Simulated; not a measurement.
Values are calculated unless marked as measured or tabulated.
Bk57+, configuration [Kr] 4d4. Level of theory: Dirac Kohn-Sham, BLYP, spin-unpolarised, spherical densities, finite nucleus; open shells fill j = l - 1/2 first; Fermi nuclear charge, rms radius 5.82 fm (estimated from 0.836 A^(1/3) + 0.57 fm) (a radial shooting solver on a logarithmic mesh with Libxc functionals).

Normalised radial functions P(r) = r R(r) (large component), r in bohr:

r	3p3/2	4s1/2	4p3/2
0.001188	0.0197	0.4199	0.0118
0.001511	0.0304	0.4776	0.0182
0.001921	0.0467	0.5364	0.0280
0.002422	0.0703	0.5906	0.0421
0.003079	0.1066	0.6383	0.0639
0.003914	0.1602	0.6690	0.0959
0.004976	0.2379	0.6711	0.1424
0.006275	0.3440	0.6323	0.2057
0.007978	0.4946	0.5338	0.2953
0.01014	0.6938	0.3612	0.4133
0.01289	0.9430	0.1067	0.5595
0.01626	1.2188	-0.2077	0.7191
0.02067	1.5035	-0.5642	0.8783
0.02628	1.7139	-0.8709	0.9836
0.0334	1.7357	-1.0043	0.9620
0.04212	1.4500	-0.8423	0.7419
0.05355	0.7395	-0.3059	0.2583
0.06808	-0.3656	0.5040	-0.4335
0.08654	-1.6250	1.2405	-1.1076
0.1091	-2.5814	1.4075	-1.3816
0.1387	-2.8891	0.6845	-0.9325
0.1764	-2.4026	-0.7242	0.2432
0.2242	-1.4733	-1.9833	1.5617
0.2828	-0.6599	-2.2832	2.1898
0.3595	-0.1905	-1.6247	1.8416
0.457	-0.0329	-0.7211	0.9751
0.5809	-0.0030	-0.1883	0.3118
0.7326	-0.0001	-0.0284	0.0593
0.9314	0.0000	-0.0019	0.0052

3p3/2: eigenvalue -7937.0 eV, 1 radial node at r = 0.0633 bohr, <r> = 0.144 bohr, 90 % of the charge inside 0.216 bohr. 4s1/2: eigenvalue -4409.3 eV, 3 radial nodes at r = 0.0140, 0.0590, 0.157 bohr, <r> = 0.272 bohr, 90 % of the charge inside 0.386 bohr. 4p3/2: eigenvalue -3846.0 eV, 2 radial nodes at r = 0.0589, 0.169 bohr, <r> = 0.294 bohr, 90 % of the charge inside 0.420 bohr.

Run time: the calculation behind this needed 0.09 s on one thread (processor not recorded).
